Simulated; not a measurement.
Results of a calculation; reference values are marked as such.
Np39+, configuration [Kr] 4d10 4f8 (the NIST ground configuration). Level of theory: Dirac Kohn-Sham, PBE, spin-unpolarised, spherical densities, point nucleus; open shells are shared between the two j in proportion to 2j + 1 (a radial shooting solver on a logarithmic mesh with Libxc functionals).

Unscreened Slater integrals over Kohn-Sham orbitals (hartree). Large and small components are both included. Empty in this configuration: 5s1/2.

integral,value
"F0(4f7/2,4f7/2)",2.8851
"F2(4f7/2,4f7/2)",1.5329
"F4(4f7/2,4f7/2)",1.0015
"F6(4f7/2,4f7/2)",0.73310
"F0(4f7/2,4f5/2)",2.9031
"F2(4f7/2,4f5/2)",1.5395
"F4(4f7/2,4f5/2)",1.0051
"G2(4f7/2,4f5/2)",1.5230
"G4(4f7/2,4f5/2)",0.99483
"G6(4f7/2,4f5/2)",0.72817
"F0(4f7/2,4d5/2)",2.7570
"F2(4f7/2,4d5/2)",1.3740
"F4(4f7/2,4d5/2)",0.89192
"G1(4f7/2,4d5/2)",1.4200
"G3(4f7/2,4d5/2)",0.97530
"G5(4f7/2,4d5/2)",0.71520
"F0(4f7/2,4d3/2)",2.7979
"F2(4f7/2,4d3/2)",1.4018
"G3(4f7/2,4d3/2)",1.0046
"G5(4f7/2,4d3/2)",0.73426
"F0(4f7/2,5s1/2)",1.9160
"G3(4f7/2,5s1/2)",0.21134
"F0(4f5/2,4f5/2)",2.9217
"F2(4f5/2,4f5/2)",1.5468
"F4(4f5/2,4f5/2)",1.0093
"F0(4f5/2,4d5/2)",2.7724
"F2(4f5/2,4d5/2)",1.3738
"F4(4f5/2,4d5/2)",0.88921
"G1(4f5/2,4d5/2)",1.4041
"G3(4f5/2,4d5/2)",0.96484
"G5(4f5/2,4d5/2)",0.70762
"F0(4f5/2,4d3/2)",2.8141
"F2(4f5/2,4d3/2)",1.4025
"G1(4f5/2,4d3/2)",1.4753
"G3(4f5/2,4d3/2)",1.0060
"F0(4f5/2,5s1/2)",1.9211
"G3(4f5/2,5s1/2)",0.20773
"F0(4d5/2,4d5/2)",2.6889
"F2(4d5/2,4d5/2)",1.3701
"F4(4d5/2,4d5/2)",0.93012
"F0(4d5/2,4d3/2)",2.7249
"F2(4d5/2,4d3/2)",1.3841
"G2(4d5/2,4d3/2)",1.3730
"G4(4d5/2,4d3/2)",0.93246
"F0(4d5/2,5s1/2)",1.8932
"G2(4d5/2,5s1/2)",0.23150
"F0(4d3/2,4d3/2)",2.7630
"F2(4d3/2,4d3/2)",1.4017
"F0(4d3/2,5s1/2)",1.9046
"G2(4d3/2,5s1/2)",0.22035
"F0(5s1/2,5s1/2)",1.6006

Timing: the run behind this took 0.17 s (wall time) on one thread (processor not recorded).
